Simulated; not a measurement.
Task: The table gives one normalised radial function P(r) = r R(r) of Hs- in [Rn] 5f14 6d7 7s2 (r in bohr). Calculated with a radial shooting solver on a logarithmic mesh with Libxc functionals: scalar-relativistic Kohn-Sham, PBE, spin-unpolarised, spherical densities, finite nucleus; Fermi nuclear charge, rms radius 5.97 fm (estimated from 0.836 A^(1/3) + 0.57 fm); hard spherical wall at 6 bohr.

r              P
0.002095   0.0001
0.002817   0.0002
0.003817   0.0004
0.005132   0.0009
0.006955   0.0019
0.009426   0.0041
0.01267    0.0083
0.01718    0.0166
0.02309    0.0309
0.0313     0.0543
0.04208    0.0848
0.05703    0.1141
0.07667    0.1172
0.1039     0.0633
0.1408    -0.0515
0.1893    -0.1532
0.2566    -0.1261
0.345      0.0574
0.4676     0.2330
0.6286     0.1704
0.8519    -0.1255
1.145     -0.4030
1.552     -0.4593
2.104     -0.2334
2.829      0.1901
3.833      0.6203
5.154      0.4715

Which n and l does it have? It may be an empty orbital.

Result: n = 7, l = 2: the number of nodes gives n - l - 1 = 4, the rise at small r (about r^(l+1), flatter next to the nucleus through relativity) gives l, and the extent must fit the shell. The curve is that of 7d. 7d (empty): eigenvalue 17.282 eV, 4 radial nodes at r = 0.124, 0.319, 0.760, 2.51 bohr, <r> = 3.67 bohr, 90 % of the charge inside 5.03 bohr.

Time and hardware: the calculation behind this took 0.21 s (wall time) on one thread (processor not recorded).
